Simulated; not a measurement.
All-electron atom: No III in [Rn] 5f14. All-electron calculation, scalar-relativistic Kohn-Sham, PBE, spin-polarised, spherical densities, finite nucleus; Fermi nuclear charge, rms radius 5.9 fm (estimated from 0.836 A^(1/3) + 0.57 fm). Program: a radial shooting solver on a logarithmic mesh with Libxc functionals.

Unscreened Slater integrals over Kohn-Sham orbitals (eV). They are taken over the spin-up orbitals.

\begin{tabular}{lr}
integral & value \\ \hline
F0(5f,5f) & 23.823 \\
F2(5f,5f) & 11.669 \\
F4(5f,5f) & 7.5874 \\
F6(5f,5f) & 5.5627 \\
F0(5f,6p) & 18.118 \\
F2(5f,6p) & 7.6716 \\
G2(5f,6p) & 4.8502 \\
G4(5f,6p) & 3.5724 \\
F0(5f,6s) & 21.523 \\
G3(5f,6s) & 6.4933 \\
F0(5f,5d) & 27.765 \\
F2(5f,5d) & 13.271 \\
F4(5f,5d) & 8.6107 \\
G1(5f,5d) & 15.972 \\
G3(5f,5d) & 9.8905 \\
G5(5f,5d) & 7.0696 \\
F0(6p,6p) & 15.809 \\
F2(6p,6p) & 8.6096 \\
F0(6p,6s) & 17.537 \\
G1(6p,6s) & 10.485 \\
F0(6p,5d) & 19.480 \\
F2(6p,5d) & 6.1566 \\
G1(6p,5d) & 1.6816 \\
G3(6p,5d) & 1.6149 \\
F0(6s,6s) & 20.288 \\
F0(6s,5d) & 23.959 \\
G2(6s,5d) & 4.0884 \\
F0(5d,5d) & 34.134 \\
F2(5d,5d) & 18.018 \\
F4(5d,5d) & 12.302 \\
\end{tabular}

The calculation behind this took 0.29 s of wall time on one thread (processor not recorded).
